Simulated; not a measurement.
Coupled-cluster diagnostics for the cluster B8⁻.

Geometry of the doublet (PBE-D4/def2-SVPD):

```
atom   x (Å)   y (Å)   z (Å)
  B1  -1.082   1.413   2.281
  B2  -0.789   0.970   0.756
  B3   0.072  -0.237  -2.122
  B4  -0.381   0.391  -0.727
  B5   0.386  -0.385   0.725
  B6  -0.072   0.237   2.122
  B7   1.073  -1.421  -2.280
  B8   0.792  -0.967  -0.756
```

Correlated methods freeze 8 core orbitals. Another isomer (doublet) lies 1.58 eV lower at PBE0-D4/def2-TZVPD; other spin states weren't run for this one.

Problem. Estimate the CCSD(T) correlation energy, the shares of MP2 and (T), T1 and the reference's ⟨S²⟩ for: charge -1, doublet, own geometry in def2-SVPD; and the rough time on 4 threads of Arm Neoverse V1 on a shared host.

Solution. 
| state | basis | correlation (eV) | MP2 share (%) | (T) share (%) | T1 | ⟨S²⟩ (pure) | wall time | remarks |
| --- | --- | --- | --- | --- | --- | --- | --- | --- |
| charge -1, doublet, own geometry | def2-SVPD | -19.620 | 87.6 | 7.5 | 0.047 | 1.74 (0.75) | 95 s | large T1, spin-contaminated |
Customary marks for T1 are 0.02 (closed shells), 0.045 (open shells) and about 0.05 (3d metals). T1 exceeds 0.02 in 1 of 1 rows and 0.045 in 1; the higher it lies, the less the single-reference result can be trusted.
